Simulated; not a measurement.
Gas-phase electronic energies from the program, PBE0-D4/def2-TZVP geometries. CCSD(T)/CBS is the MP2 limit (def2-TZVPP, def2-QZVPP) plus CCSD(T) − MP2 in def2-TZVPP, frozen cores. Functionals use def2-TZVPP. B3LYP here is the variant with VWN-RPA as its local correlation; programs differ in this. HSE06 is defined as in plane-wave codes. def2 core potentials past Kr. For I, Sn outer-core shells are correlated without core-valence functions, which leaves a few kJ/mol of doubt a bond. One conformer a species, not always the lowest.

Consider the formal exchange of groups at the Sn–H bond: `[CH3][SnH]([F])[I]` + `C=C(O)C(=N)F` → `[CH3][Sn]([F])([F])[I]` + `C=C(O)C=N`.

`[CH3][SnH]([F])[I]`:

Z-matrix (Å, degrees):
```
C
Sn 1 2.119
H 1 1.089 2 109.7
H 1 1.090 2 109.2 3 120.7
H 1 1.089 2 108.2 3 -119.7
F 2 1.923 1 105.2 3 177.0
I 2 2.669 1 110.5 3 63.6
H 2 1.702 1 120.3 3 -65.5
```

`C=C(O)C(=N)F`:

Z-matrix (Å, degrees):
```
C
C 1 1.330
H 1 1.084 2 121.5
H 1 1.079 2 119.4 3 179.9
O 2 1.351 1 126.2 3 0.0
C 2 1.481 1 121.2 3 -180.0
H 5 0.962 2 108.7 1 0.0
N 6 1.248 2 124.5 1 0.5
F 6 1.341 2 112.5 1 -179.5
H 8 1.017 6 111.6 2 -179.9
```

`[CH3][Sn]([F])([F])[I]`:

```xyz
8

C     0.437    0.261   -1.141
Sn   -0.310   -0.124    0.797
F     0.703    0.859    2.081
F    -2.052    0.634    0.974
I    -0.452   -2.616    1.660
H     1.457   -0.114   -1.206
H     0.417    1.339   -1.296
H    -0.199   -0.240   -1.869
```

`C=C(O)C=N`:

```xyz
10

C    -0.055    0.236   -1.666
C    -0.054    0.428   -0.345
O    -0.179    1.630    0.234
C     0.087   -0.689    0.592
N     0.079   -0.422    1.831
H     0.051   -0.766   -2.057
H    -0.159    1.059   -2.361
H    -0.143    1.457    1.193
H     0.192   -1.689    0.163
H     0.181   -1.246    2.417
```

```tsv
level	ΔE (kJ/mol)	difference from CCSD(T)/CBS
LDA (SPW92)	-111.2	27.2
B3LYP-D4	-129.9	8.5
r2SCANh-D4	-125.3	13.1
BHLYP-D4	-127.8	10.6
CAM-B3LYP-D4	-125.1	13.3
ωB97M-V	-121.4	17.0
PBE-QIDH	-125.8	12.6
revPBE	-127.5	10.9
HSE06	-121.8	16.6
CAM-B3LYP	-124.7	13.7
RPA@PBE/def2-TZVPP	-121.6	16.8
CCSD(T)/def2-SVP	-109.5	28.9
MP2/def2-TZVPP	-134.4	4.0
CCSD/def2-TZVPP	-124.8	13.6
CCSD(T)/def2-TZVPP	-126.4	12.0
HF/def2-QZVPP	-127.0	11.4
CCSD(T)/CBS	-138.4	0
```

Largest T1 diagnostic among the species: 0.013.

From PBE to PBE0 (25 % exact exchange), in def2-TZVPP and without D4, ΔE moves by +3.5 kJ/mol. In def2-TZVPP, CCSD(T) changes the Hartree–Fock value by −4.6 kJ/mol (the triples alone add −1.7 kJ/mol) and MP2 changes it by −12.5 kJ/mol.

CCSD(T)/CBS has its own doubt, a few kJ/mol and more with outer-core shells, so smaller differences from it don't rank the levels.

Wall-clock times of runs on species here (8 to 10 atoms): PBE0-D4/def2-TZVPP single point (4 runs), 1.9 to 3.1 s each; CAM-B3LYP-D4/def2-TZVPP single point (4 runs), 2.3 to 3.8 s each; r2SCANh-D4/def2-TZVPP single point (4 runs), 3.4 to 6.5 s each; wB97M-V/def2-TZVPP single point (4 runs), 6.5 to 13 s each; PBE0-D4/def2-TZVP relaxation (4 runs), 16 to 30 s each; CCSD(T)/def2-TZVPP single point (4 runs), 1.8 to 5.3 min each. They ran on 2 to 4 threads of various Arm Neoverse and Intel Xeon processors. The hosts were shared, and the program was a development build.
